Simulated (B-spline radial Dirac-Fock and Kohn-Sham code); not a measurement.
**Subshell photoionisation cross sections of Cm against photon energy**

System: neutral curium, [Rn] 5f6 6d1 7s2 7p1 (an excited configuration).

The run's input, task.json:

```json
{"items": [{
  "Z": 96,
  "q": 0,
  "cfg": [[1, 0, 2], [2, 0, 2], [2, 1, 6], [3, 0, 2], [3, 1, 6], [3, 2, 10], [4, 0, 2], [4, 1, 6], [4, 2, 10], [4, 3, 14], [5, 0, 2], [5, 1, 6], [5, 2, 10], [5, 3, 6], [6, 0, 2], [6, 1, 6], [6, 2, 1], [7, 0, 2], [7, 1, 1]],
  "A": 247,
  "rrms": 5.8153,
  "do": ["binding", "quiet", "photo", "scan"],
  "hv": [21.22, 40.81, 80, 462.0, 1000, 1253.6, 1486.9, 4720.0, 9930.0, 15000, 34300.0, 61600.0, 66800.0, 80000, 176000.0, 188000.0]
}]}
```

Command: `python xray_run.py task.json out`

Calculated with a radial finite-basis atomic code, using Dirac-Hartree-Slater photoionisation with all multipoles and Dirac-Fock thresholds. Values are in kb per electron; a dash marks an energy below the computed threshold.

```tsv
hν (eV)	1s	2s	3s	3d3/2	6d3/2
21.22	–	–	–	–	5380
40.81	–	–	–	–	1050
80	–	–	–	–	130
462	–	–	–	–	2.71
1000	–	–	–	–	1.50
1253.6	–	–	–	–	1.12
1486.9	–	–	–	–	0.878
4720	–	–	–	29.7	0.0950
9930	–	–	2.74	3.48	0.0141
15000	–	–	1.38	0.933	0.00423
34300	–	1.12	0.286	0.0548	0.000292
61600	–	0.345	0.0820	0.00659	3.77e-05
66800	–	0.290	0.0685	0.00489	2.82e-05
80000	–	0.195	0.0456	0.00252	1.48e-05
176000	0.273	0.0312	0.00717	0.000140	8.63e-07
188000	0.231	0.0267	0.00612	0.000111	6.83e-07
```

At 188000 eV the multipoles beyond E1 give 19.7 % of 1s, 24.4 % of 2s, 25.5 % of 3s, 70.5 % of 3d3/2, 69.8 % of 6d3/2.
